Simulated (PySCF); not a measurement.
Isomers of C5H9FSi2.

All values: PBE0/pcSseg-1 (PySCF) at GFN2-xTB geometries, gas phase, one conformer each.

Question: Rank by dipole moment, highest first.
A. `[CH:1]#[C:2][C@@H:3]1[CH2:4][CH2:5][SiH2:6][Si@H:7]1[F:8]` with C2–C3–C4–C5 -70°, C3–C4–C5–Si6 -54°, C4–C5–Si6–Si7 29°, C5–Si6–Si7–F8 -112°
B. `[CH2:1]=[CH:2][Si@@H:3]1[SiH2:4][C:5]([F:6])=[C:7]1[CH3:8]` with C1–C2–Si3–Si4 64°
C. `[CH3:1][C:2]1=[CH:3][SiH2:4][CH:5]=[CH:6][Si@@H:7]1[F:8]` with C2–C3–Si4–C5 18°, C3–Si4–C5–C6 -18°, C5–C6–Si7–F8 137°, C1–C2–Si7–C6 161°

Answer: B (1.94 D), A (1.61 D), C (1.32 D).

Question: Rank by the highest Hirshfeld charge on any atom, highest value first.
A. `CC#C[Si@H]1C[Si@@H](F)C1`
B. `[CH3:1][C:2]1=[CH:3][SiH2:4][CH:5]=[CH:6][Si@@H:7]1[F:8]` with C2–C3–Si4–C5 18°, C3–Si4–C5–C6 -18°, C5–C6–Si7–F8 137°, C1–C2–Si7–C6 161°
C. `[CH2:1]=[CH:2][Si@@H:3]1[SiH2:4][C:5]([F:6])=[C:7]1[CH3:8]` with C1–C2–Si3–Si4 64°
D. `[CH:1]#[C:2][C@@H:3]1[CH2:4][CH2:5][SiH2:6][Si@H:7]1[F:8]` with C2–C3–C4–C5 -70°, C3–C4–C5–Si6 -54°, C4–C5–Si6–Si7 29°, C5–Si6–Si7–F8 -112°

Answer: A (+0.447 e), B (+0.425 e), D (+0.361 e), C (+0.266 e).

Question: Rank by HOMO energy, lowest first.
A. `[Si@H]1(F)C[Si@H](C1)C#CC`
B. `[CH3:1][C:2]1=[CH:3][SiH2:4][CH:5]=[CH:6][Si@@H:7]1[F:8]` with C2–C3–Si4–C5 18°, C3–Si4–C5–C6 -18°, C5–C6–Si7–F8 137°, C1–C2–Si7–C6 161°
C. `[CH:1]#[C:2][C@@H:3]1[CH2:4][CH2:5][SiH2:6][Si@H:7]1[F:8]` with C2–C3–C4–C5 -70°, C3–C4–C5–Si6 -54°, C4–C5–Si6–Si7 29°, C5–Si6–Si7–F8 -112°

Answer: B (-7.83 eV), A (-7.57 eV), C (-7.35 eV).

All values together:

```csv
SMILES,μ (D),HOMO (eV),LUMO (eV),lowest IAO charge (e),highest IAO charge (e),lowest Hirshfeld charge (e),highest Hirshfeld charge (e)
CC#C[Si@H]1C[Si@@H](F)C1,1.71,-7.57,-0.16,-0.868 (C),+1.217 (Si),-0.261 (C),+0.447 (Si)
CC1=C[SiH2]C=C[Si@@H]1F,1.32,-7.83,-1.22,-0.542 (F),+1.184 (Si),-0.211 (F),+0.425 (Si)
C=C[Si@@H]1[SiH2]C(F)=C1C,1.94,-7.40,-0.89,-0.427 (C),+0.610 (Si),-0.141 (C),+0.266 (Si)
C#C[C@@H]1CC[SiH2][Si@H]1F,1.61,-7.35,-0.72,-0.541 (F),+0.941 (Si),-0.215 (F),+0.361 (Si)
```

Conformers: `[CH3:1][C:2]1=[CH:3][SiH2:4][CH:5]=[CH:6][Si@@H:7]1[F:8]` with C2–C3–Si4–C5 18°, C3–Si4–C5–C6 -18°, C5–C6–Si7–F8 137°, C1–C2–Si7–C6 161°; `[CH2:1]=[CH:2][Si@@H:3]1[SiH2:4][C:5]([F:6])=[C:7]1[CH3:8]` with C1–C2–Si3–Si4 64°; `[CH:1]#[C:2][C@@H:3]1[CH2:4][CH2:5][SiH2:6][Si@H:7]1[F:8]` with C2–C3–C4–C5 -70°, C3–C4–C5–Si6 -54°, C4–C5–Si6–Si7 29°, C5–Si6–Si7–F8 -112°.

Cost: 4 timed runs behind this (PBE0/pcSseg-1 NMR shielding; inputs of 17 atoms) took 33 s to 2.1 min of wall time each, on one thread of various Arm Neoverse and Intel Xeon processors. The hosts were shared with other jobs, which can slow a run.
